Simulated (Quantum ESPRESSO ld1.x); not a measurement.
The aim is the actinium ion Ac+ in [Rn] 7s2. What will ld1.x (Quantum ESPRESSO 7.5) do with this input?

```
 &input
    zed=89.0,
    iswitch=1,
    rel=1,
    dft='PZ',
    config='[Rn] 7s2',
    verbosity='high',
    relpert=.true.,
    prefix='ld1',
    max_out_wfc=37,
    file_charge='ld1.rho',
 /
```

Answer. Refused. The program stops in ld1_readin with "perturbative SO-splitting for AE calculations with rel=0 only": the perturbative correction needs rel = 0.

Output (excerpt):

```
     Program LD1 v.7.5 starts

 %%%%%%%%%%%%%%%%%%%%%%%%%%%%%%%%%%%%%%%%%%%%%%%%%%%%%%%%%%%%%%%%%%%%%%%%%%%%%%
     Error in routine ld1_readin (1):
     perturbative SO-splitting for AE calculations with rel=0 only
 %%%%%%%%%%%%%%%%%%%%%%%%%%%%%%%%%%%%%%%%%%%%%%%%%%%%%%%%%%%%%%%%%%%%%%%%%%%%%%

     stopping ...
```

Run on one thread of a shared host, so times are rough (Intel(R) Xeon(R) Processor @ 2.60GHz): 0.33 s of CPU time, 0.66 s wall.
